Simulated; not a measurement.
The numbers below are computed, except where a source is named.
Isoelectronic series with 82 electrons, each ion in its NIST ground configuration. Level of theory: scalar-relativistic Kohn-Sham, PBE, spin-polarised, spherical densities, finite nucleus; open shells are filled with parallel spins first (spin-orbit coupling, left out, can overturn this in heavy ions); Fermi nuclear charge, rms radius of each element as measured or else 0.836 A^(1/3) + 0.57 fm (a radial shooting solver on a logarithmic mesh with Libxc functionals). Total energies (hartree) and mean radii <r> (bohr):

| ion | configuration | E (hartree) | 6p up | 6s down |
|---|---|---|---|---|
| Pb | [Hg] 6p2 | -20876.0816 | 3.329 | 2.298 |
| Bi+ | [Hg] 6p2 | -21524.0055 | 2.782 | 2.113 |
| Po2+ | [Hg] 6p2 | -22184.5091 | 2.470 | 1.964 |
| At3+ | [Hg] 6p2 | -22857.8820 | 2.251 | 1.841 |
| Fr5+ | [Hg] 6p2 | -24242.8296 | 1.950 | 1.648 |
| Ra6+ | [Hg] 6p2 | -24955.0362 | 1.837 | 1.570 |
| Ac7+ | [Hg] 6p2 | -25680.7736 | 1.741 | 1.501 |
| Th8+ | [Hg] 6p2 | -26419.3931 | 1.658 | 1.438 |
| Pa9+ | [Hg] 6p2 | -27172.3527 | 1.584 | 1.382 |
| U10+ | [Hg] 6p2 | -27938.1145 | 1.518 | 1.331 |
| Np11+ | [Hg] 6p2 | -28719.0366 | 1.458 | 1.283 |
| Pu12+ | [Hg] 6p2 | -29512.8460 | 1.404 | 1.240 |

Estimate the row of Rn4+ ([Hg] 6p2).

Answer. E (hartree) -23543.6919; 6p up 2.084; 6s down 1.738.

Run times: 13 timed runs behind this took 0.25 to 0.33 s of wall time each (median 0.3 s), on one thread (processor not recorded).
